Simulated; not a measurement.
Values are calculated unless marked as measured or tabulated.
The tungsten ion W2+, configuration [Xe] 4f14 5d4. Code: a radial shooting solver on a logarithmic mesh with Libxc functionals. Model: Dirac Kohn-Sham, LDA (Slater exchange, Perdew-Wang correlation), spin-unpolarised, spherical densities, point nucleus; open shells fill j = l - 1/2 first.

Radial electron density D(r) = 4 pi r^2 rho(r):

r (bohr),D(r) (e/bohr)
0.002522,29.79
0.003364,42.69
0.004522,59.19
0.006032,76.97
0.008109,93.63
0.01082,103.6
0.01443,103.9
0.0194,96.53
0.02587,93.16
0.03478,106.0
0.04639,128.4
0.06187,133.7
0.08318,113.2
0.1109,106.5
0.1492,123.3
0.1989,105.8
0.2653,67.43
0.3567,70.77
0.4758,71.33
0.6397,41.50
0.8532,21.97
1.147,14.29
1.53,7.687
2.041,2.997
2.744,0.8920
3.659,0.1928
4.92,0.01990
6.562,0.0007952

D(r) has 4 maxima, at r = 0.0126, 0.0567, 0.156, 0.419 bohr, and minima at 0.0245, 0.102, 0.294 bohr, inside which lie 2.02, 11.09, 29.85 electrons.

The calculation behind this took 0.22 s of wall time on one thread (processor not recorded).
